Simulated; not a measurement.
Calculated with an electronic-structure code (gas phase, PBE0-D4/def2-TZVP geometries, no zero-point term in ΔE). CBS: MP2 limit from def2 TZ/QZ plus the TZ coupled-cluster correction, frozen cores. This one scheme is used for every species. DFT in def2-TZVPP. B3LYP here is the variant with VWN-RPA as its local correlation; programs differ in this. Scalar relativity is left out up to krypton. Each species was taken in one conformer, which may not be the lowest.

Reaction (cleavage of the Zn–Si bond): `C[SiH2][Zn][NH2]` + `OCF` → `[NH2][Zn][O]CF` + `C[SiH3]`

`C[SiH2][Zn][NH2]`:

Cartesian coordinates in Å:
```
C -0.725 1.644 1.132
Si 0.502 1.073 -0.180
Zn 0.364 -1.221 -0.684
N 0.323 -2.984 -1.148
H -1.753 1.464 0.810
H -0.569 1.109 2.071
H -0.612 2.713 1.326
H 1.884 1.404 0.284
H 0.287 1.880 -1.419
H 0.775 -3.689 -0.585
H -0.477 -3.392 -1.607
```

`OCF`:

Z-matrix (Å, degrees):
```
C
F 1 1.381
O 1 1.370 2 111.1
H 1 1.091 2 107.8 3 -117.4
H 1 1.096 2 106.3 3 123.2
H 3 0.962 1 109.3 2 70.7
```

`[NH2][Zn][O]CF`:

Cartesian coordinates in Å:
```
N 1.482 -0.550 1.930
Zn 0.728 -0.286 0.303
O 0.121 -0.238 -1.399
C -1.130 0.244 -1.480
F -1.609 0.517 -0.163
H 2.455 -0.290 2.012
H 0.985 -0.124 2.701
H -1.190 1.206 -2.006
H -1.841 -0.480 -1.897
```

`C[SiH3]`:

Z-matrix (Å, degrees):
```
C
Si 1 1.871
H 1 1.092 2 110.8
H 1 1.092 2 110.8 3 -120.0
H 1 1.092 2 110.8 3 120.0
H 2 1.488 1 110.7 3 -179.9
H 2 1.488 1 110.7 3 -59.9
H 2 1.488 1 110.7 3 60.1
```

(1) Is it downhill or uphill in electronic energy at CCSD(T)/CBS, and by how much? (An estimate is asked.)

(2) What do these levels give: PBE0-D4, B3LYP-D4, B2PLYP, r2SCAN0, CCSD/def2-SVP, MP2/def2-TZVPP? (Best estimate.)

Largest T1 diagnostic among the species: 0.015.

Answers

(1) Computed: Downhill: ΔE = -32.5 kJ/mol.

(2) The calculation gave: PBE0-D4 -14.9, B3LYP-D4 -25.8, B2PLYP -32.5, r2SCAN0 -26.4, CCSD/def2-SVP -47.0, MP2/def2-TZVPP -36.6 kJ/mol.

From BLYP to BHLYP (50 % exact exchange), in def2-TZVPP and without D4, ΔE moves by −9.9 kJ/mol. At CCSD(T), def2-SVP lies −13.5 kJ/mol from the extrapolated value and def2-TZVPP −2.9 kJ/mol.

Wall times of runs on species here (6 to 11 atoms): CCSD(T)/def2-SVP single point (2 runs), 0.35 to 0.6 s each on 2 to 4 threads; B3LYP-D4/def2-TZVPP single point (4 runs), 0.9 to 12 s each on 2 to 4 threads; CCSD(T)/def2-TZVPP single point (2 runs), 3.9 to 7.5 s each on 2 to 4 threads; PBE0-D4/def2-TZVP vibrational analysis (4 runs), 18 s to 4.9 min each on 2 to 4 threads, plus one NVIDIA H100 GPU for one of the runs. They ran on various AMD EPYC, Arm Neoverse and Intel Xeon processors (where recorded). Some hosts and some GPUs were shared with other jobs. The program was a development build.
